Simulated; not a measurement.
Polarisability of the vanadium ion V5+, [Ar], at imaginary frequency. Calculated with a radial shooting solver on a logarithmic mesh with Libxc functionals: scalar-relativistic Kohn-Sham, LDA (Slater exchange, Perdew-Wang correlation), spin-polarised, spherical densities, finite nucleus; Fermi nuclear charge, rms radius 3.6002 fm. Response by self-consistent Sternheimer equations with the Hartree and adiabatic LDA kernel, the relativistic mass of each level held fixed and spin-orbit coupling left out.

w (hartree)  alpha1(iw) (bohr^3)  alpha2(iw) (bohr^5)
0.00266                    1.083                1.153
0.0143                     1.083                1.153
0.0360                     1.083                1.153
0.0697                     1.082                1.153
0.118                      1.080                1.152
0.186                      1.075                1.150
0.280                      1.064                1.145
0.413                      1.043                1.135
0.605                      1.002                1.115
0.892                     0.9212                1.074
1.35                      0.7773               0.9896
2.12                      0.5579               0.8251
3.59                      0.3095               0.5542
6.94                      0.1219               0.2433
17.5                     0.02960              0.05013

Static values: alpha1 = 1.083 bohr^3 (0.1605 angstrom^3; uncoupled 1.731), alpha2 = 1.153 bohr^5, alpha3 = 2.629 bohr^7. C6 = 1.966, C8 = 12.76, triple-dipole C9 = 1.555 atomic units. One-pole (London) frequency 4 C6 / (3 alpha1^2) = 2.235 hartree, against 4.315 for minus the highest occupied eigenvalue.

Cost: the run behind this took 0.42 s (wall time) on one thread (processor not recorded).
